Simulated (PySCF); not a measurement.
**Polarisability and C₆ of Pa (protactinium, neutral)**

[Rn] 5f2 6d1 7s2, one real determinant. All numbers are calculated (PySCF 2.14, the spin-free X2C one-electron Hamiltonian (Gaussian nucleus), in ANO-RCC-VTZP (9s8p6d4f2g1h, 120 functions)). Coupled (time-dependent) response in atomic units; α is the mean over directions. The basis has no added diffuse functions, which lowers α and C₆.

| method | mean α (bohr³) | α xx, yy, zz | C₆ (like pair) | S(−4) |
| --- | --- | --- | --- | --- |
| PBE0 | 158.6 | 160.5, 160.5, 154.7 | 2780 | 13700 |

S(−4) is the Cauchy moment in α(ω) = α(0) + S(−4) ω² + …

Reference α: 154 ± 20 bohr³ (recommended; Schwerdtfeger and Nagle, table of static dipole polarizabilities (2023 update)).

Spin-orbit coupling is absent.

α(iu) at PBE0:

```
u (hartree)  α(iu) (bohr³)
          0          158.6
     0.0500          137.5
      0.100          102.4
      0.200          55.53
      0.300          35.00
      0.500          19.25
      0.750          11.97
       1.00          8.430
       1.50          4.969
       2.00          3.338
       3.00          1.861
       5.00         0.8526
```

A single London oscillator, α(iu) = α/(1 + u²/ω²), gives C₆ = (3/4) ω α². Matching the computed C₆ needs ω = 4 × 2780 / (3 × 158.6²) = 0.147 hartree.

The components differ because the open shell of this determinant is not spherical; for a pure term their mean is the scalar polarisability.

⟨L²⟩ = 30.11 against 56 for a pure K term, so this real determinant mixes terms. Spin-orbit coupling, absent here, splits the open shell strongly.

Cost: the PySCF run behind this needed 82 s (wall time) on 2 threads of Arm Neoverse V2. The host was shared, so the time is rough. Work shared with other runs, such as the integrals, isn't counted.
